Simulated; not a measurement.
# Nudged elastic band run: FH5N2STi

The input (input.yaml):

```yaml
crystal:
  periodic: [false, false, false]
  atoms:
    - { symbol: Ti, position_ang: [0.394416, 0.013933, 0.136344] }
    - { symbol: F, position_ang: [1.719791, -0.151305, 1.269408] }
    - { symbol: S, position_ang: [1.037369, -0.562378, -2.040668] }
    - { symbol: H, position_ang: [1.540928, -1.752494, -1.685874] }
    - { symbol: "N", position_ang: [-0.177667, 1.762853, 0.029094] }
    - { symbol: "N", position_ang: [-1.006723, -1.068828, 0.657691] }
    - { symbol: H, position_ang: [0.457016, 2.54088, -0.038334] }
    - { symbol: H, position_ang: [-1.128024, 2.085819, 0.049767] }
    - { symbol: H, position_ang: [-1.130419, -1.433759, 1.586505] }
    - { symbol: H, position_ang: [-1.706587, -1.434624, 0.035869] }
basis:
  gaussian: { orbitals: def2-SVP }
hamiltonian:
  xc: hf
neb:
  order_check: false
  images: 7
  f_tol: 0.05
  max_iterations: 60
  final_atoms:
    - { symbol: Ti, position_ang: [0.04272482, -0.06423393, -0.29085544] }
    - { symbol: F, position_ang: [2.01120047, -0.71941786, 0.41550114] }
    - { symbol: S, position_ang: [0.56435242, -0.58661797, -2.24689321] }
    - { symbol: H, position_ang: [2.29648285, -0.96771117, -0.4264962] }
    - { symbol: "N", position_ang: [-0.06846185, 1.76267753, 0.08429456] }
    - { symbol: "N", position_ang: [-1.21156756, -1.15710709, 0.55945352] }
    - { symbol: H, position_ang: [0.19419722, 2.49628167, -0.55039224] }
    - { symbol: H, position_ang: [-0.52628765, 2.1634277, 0.88526215] }
    - { symbol: H, position_ang: [-1.72966532, -0.91063863, 1.38564094] }
    - { symbol: H, position_ang: [-1.5728754, -2.01656326, 0.18428678] }
  initial_path:
    images:
      - { positions_ang: [[0.394416, 0.013933, 0.136344], [1.719791, -0.151305, 1.269408], [1.037369, -0.562378, -2.040668], [1.540928, -1.752494, -1.685874], [-0.177667, 1.762853, 0.029094], [-1.006723, -1.068828, 0.657691], [0.457016, 2.54088, -0.038334], [-1.128024, 2.085819, 0.049767], [-1.130419, -1.433759, 1.586505], [-1.706587, -1.434624, 0.035869]] }
      - { positions_ang: [[0.3331151, -0.00408547, 0.11997686], [1.89139652, -0.3029131, 1.06335902], [0.9654235, -0.58063833, -2.02463911], [1.64870745, -1.51705247, -1.43457894], [-0.15944595, 1.76229509, 0.04768382], [-1.05166374, -1.096921, 0.65200212], [0.39067633, 2.4927254, -0.19887705], [-1.03849495, 2.1380832, 0.20314192], [-1.3221873, -1.32127413, 1.52503484], [-1.65742697, -1.57012219, 0.04669852]] }
      - { positions_ang: [[0.27181421, -0.02210393, 0.10360972], [2.06300205, -0.4545212, 0.85731004], [0.89347799, -0.59889867, -2.00861022], [1.75648689, -1.28161095, -1.18328387], [-0.1412249, 1.76173718, 0.06627364], [-1.09660448, -1.12501399, 0.64631324], [0.32433667, 2.4445708, -0.3594201], [-0.94896589, 2.1903474, 0.35651684], [-1.51395559, -1.20878926, 1.46356468], [-1.60826694, -1.70562039, 0.05752804]] }
      - { positions_ang: [[0.21051331, -0.0401224, 0.08724259], [2.23460757, -0.6061293, 0.65126106], [0.82153249, -0.617159, -1.99258133], [1.86426634, -1.04616942, -0.93198881], [-0.12300386, 1.76117927, 0.08486346], [-1.14154522, -1.15310699, 0.64062435], [0.257997, 2.39641621, -0.51996316], [-0.85943684, 2.2426116, 0.50989176], [-1.70572389, -1.09630439, 1.40209452], [-1.55910691, -1.84111858, 0.06835756]] }
      - { positions_ang: [[0.14921241, -0.05814086, 0.07087545], [2.40621309, -0.7577374, 0.44521208], [0.74958699, -0.63541933, -1.97655243], [1.97204579, -0.8107279, -0.68069374], [-0.10478281, 1.76062136, 0.10345327], [-1.18648596, -1.18119999, 0.63493547], [0.19165733, 2.34826161, -0.68050621], [-0.76990778, 2.2948758, 0.66326668], [-1.89749219, -0.98381951, 1.34062436], [-1.50994688, -1.97661678, 0.07918708]] }
      - { positions_ang: [[0.12259052, -0.05966413, -0.01955727], [2.30745994, -0.74815752, 0.43778435], [0.70327835, -0.62321899, -2.04413763], [2.05315505, -0.84997372, -0.61714436], [-0.09570257, 1.7611354, 0.0986636], [-1.19275636, -1.17517676, 0.61606498], [0.1922923, 2.38526662, -0.64797772], [-0.70900275, 2.26201378, 0.71876554], [-1.85553547, -0.96552429, 1.3518785], [-1.52567901, -1.9866034, 0.105462]] }
      - { positions_ang: [[0.09596862, -0.0611874, -0.10999], [2.20870678, -0.73857763, 0.43035661], [0.6569697, -0.61101865, -2.11172282], [2.13426432, -0.88921953, -0.55359497], [-0.08662233, 1.76164944, 0.09387392], [-1.19902676, -1.16915354, 0.5971945], [0.19292728, 2.42227164, -0.61544922], [-0.64809772, 2.22915175, 0.77426441], [-1.81357875, -0.94722907, 1.36313265], [-1.54141114, -1.99659002, 0.13173693]] }
      - { positions_ang: [[0.06934672, -0.06271066, -0.20042272], [2.10995363, -0.72899775, 0.42292888], [0.61066106, -0.59881831, -2.17930802], [2.21537358, -0.92846535, -0.49004559], [-0.07754209, 1.76216349, 0.08908424], [-1.20529716, -1.16313031, 0.57832401], [0.19356225, 2.45927666, -0.58292073], [-0.58719268, 2.19628973, 0.82976328], [-1.77162204, -0.92893385, 1.37438679], [-1.55714327, -2.00657664, 0.15801185]] }
      - { positions_ang: [[0.04272482, -0.06423393, -0.29085544], [2.01120047, -0.71941786, 0.41550114], [0.56435242, -0.58661797, -2.24689321], [2.29648285, -0.96771117, -0.4264962], [-0.06846185, 1.76267753, 0.08429456], [-1.21156756, -1.15710709, 0.55945352], [0.19419722, 2.49628167, -0.55039224], [-0.52628765, 2.1634277, 0.88526215], [-1.72966532, -0.91063863, 1.38564094], [-1.5728754, -2.01656326, 0.18428678]] }
```

Launched with:

```bash
$ dft run input.yaml --threads 2 --pin off --max-ram 3072MiB --backend cpu --events-out ev --progress --plain --runs-dir out
```

Output, in part (warnings, iteration lines, the closing report on the highest movable image, with atoms numbered from 0):

```
NEB end point (image 0): max|allowed force component| = 1.286e-2 eV/Å (the criterion of neb.relax_end_points is 1.000e-2)
NEB end point (image 8): max|allowed force component| = 1.978e-2 eV/Å (the criterion of neb.relax_end_points is 1.000e-2)
NEB iter   1: max|band force component| = 5.123e0 eV/Å  barrier→ = 2.9012 eV  barrier← = 0.9864 eV  Δτ_max = 0.2000 Å  (428 SCF iters)
NEB iter   2: max|band force component| = 2.202e0 eV/Å  barrier→ = 2.6620 eV  barrier← = 0.7472 eV  Δτ_max = 0.2000 Å  (317 SCF iters)
NEB iter   3: max|band force component| = 4.452e0 eV/Å  barrier→ = 2.4876 eV  barrier← = 0.5728 eV  Δτ_max = 0.1000 Å  (330 SCF iters)
NEB iter   4: max|band force component| = 1.565e0 eV/Å  barrier→ = 2.5039 eV  barrier← = 0.5892 eV  Δτ_max = 0.2000 Å  (315 SCF iters)
NEB iter   5: max|band force component| = 3.011e0 eV/Å  barrier→ = 2.4257 eV  barrier← = 0.5110 eV  Δτ_max = 0.0997 Å  (324 SCF iters)
NEB iter   6: max|band force component| = 1.751e0 eV/Å  barrier→ = 2.2567 eV  barrier← = 0.3419 eV  Δτ_max = 0.1007 Å  (318 SCF iters)
NEB iter   7: max|band force component| = 6.503e-1 eV/Å  barrier→ = 2.2291 eV  barrier← = 0.3143 eV  Δτ_max = 0.1971 Å  (318 SCF iters)
NEB iter   8: max|band force component| = 5.025e-1 eV/Å  barrier→ = 2.1391 eV  barrier← = 0.2244 eV  Δτ_max = 0.1428 Å  (315 SCF iters)
NEB iter   9: max|band force component| = 2.812e-1 eV/Å  barrier→ = 2.0879 eV  barrier← = 0.1732 eV  CI = image 6  Δτ_max = 0.1980 Å  (316 SCF iters)
NEB iter  10: max|band force component| = 1.241e0 eV/Å  barrier→ = 2.1087 eV  barrier← = 0.1940 eV  CI = image 6  Δτ_max = 0.0998 Å  (317 SCF iters)
NEB iter  11: max|band force component| = 9.536e-1 eV/Å  barrier→ = 2.1088 eV  barrier← = 0.1941 eV  CI = image 6  Δτ_max = 0.1980 Å  (318 SCF iters)
NEB iter  12: max|band force component| = 4.700e-1 eV/Å  barrier→ = 2.1700 eV  barrier← = 0.2552 eV  CI = image 6  Δτ_max = 0.1625 Å  (308 SCF iters)
NEB iter  13: max|band force component| = 5.172e-1 eV/Å  barrier→ = 2.2348 eV  barrier← = 0.3201 eV  CI = image 6  Δτ_max = 0.0828 Å  (305 SCF iters)
NEB iter  14: max|band force component| = 2.120e-1 eV/Å  barrier→ = 2.1753 eV  barrier← = 0.2606 eV  CI = image 6  Δτ_max = 0.0434 Å  (320 SCF iters)
NEB iter  15: max|band force component| = 1.053e-1 eV/Å  barrier→ = 2.1687 eV  barrier← = 0.2540 eV  CI = image 6  Δτ_max = 0.0384 Å  (316 SCF iters)
NEB iter  16: max|band force component| = 8.171e-2 eV/Å  barrier→ = 2.1666 eV  barrier← = 0.2519 eV  CI = image 6  Δτ_max = 0.0310 Å  (321 SCF iters)
NEB iter  17: max|band force component| = 6.857e-2 eV/Å  barrier→ = 2.1662 eV  barrier← = 0.2514 eV  CI = image 6  Δτ_max = 0.0203 Å  (321 SCF iters)
NEB iter  18: max|band force component| = 3.088e-2 eV/Å  barrier→ = 2.1661 eV  barrier← = 0.2513 eV  CI = image 6  Δτ_max = 0.0000 Å  (759 SCF iters)
Total energy: -39642.98382995 eV, -1456.8527847711 hartree
Atom 0 at     0.153049    -0.082695    -0.143385 Å, force     0.004518    -0.006631    -0.010648 eV/Å
Atom 1 at     2.001317    -0.694041     0.395366 Å, force    -0.006809     0.003445     0.001199 eV/Å
Atom 2 at     0.891420    -0.695802    -2.076802 Å, force    -0.003619    -0.003349    -0.005449 eV/Å
Atom 3 at     1.941660    -0.862620    -0.708006 Å, force     0.007786     0.001673     0.002794 eV/Å
Atom 4 at    -0.099127     1.735538     0.098512 Å, force    -0.002792     0.011956     0.005955 eV/Å
Atom 5 at    -1.184186    -1.128206     0.595240 Å, force    -0.021153     0.002649     0.025701 eV/Å
Atom 6 at     0.243569     2.436572    -0.535934 Å, force     0.004095    -0.003892    -0.005411 eV/Å
Atom 7 at    -0.678919     2.165519     0.798964 Å, force     0.002079    -0.003917     0.003602 eV/Å
Atom 8 at    -1.806322    -0.846646     1.334153 Å, force     0.004673    -0.001708    -0.004992 eV/Å
Atom 9 at    -1.462362    -2.027522     0.241693 Å, force     0.011222    -0.000224    -0.012751 eV/Å
Dipole moment:    -0.555189     0.334889     0.719636 e Å
```

The forces met the threshold. Neighbouring images differ by up to 1.4 eV, so the band resolves the path poorly. A vibrational analysis at the climbing image gives one clearly imaginary mode, 1383i cm⁻¹: a first-order saddle point. The orbitals stay closed-shell, which can raise the energy where a bond breaks towards radicals; this wasn't checked here.

Final band (atoms are numbered from 1 in the order of the input):

```csv
image,path coordinate (Å),energy (kcal/mol),S3–H4 (Å),F2–H4 (Å)
0,0.00,0.0,1.34,3.37
1,0.53,0.4,1.34,3.18
2,1.06,1.5,1.34,2.97
3,1.59,3.2,1.34,2.79
4,2.13,5.4,1.34,2.46
5,2.66,18.3,1.38,1.78
6,3.19,50.0,1.73,1.12
7,3.54,45.3,2.16,0.95
8,3.89,44.2,2.54,0.92
```

Time of the run: 4.7 min on 2 threads of Arm Neoverse V2, with other jobs on the host, peak memory 0.28 GiB.
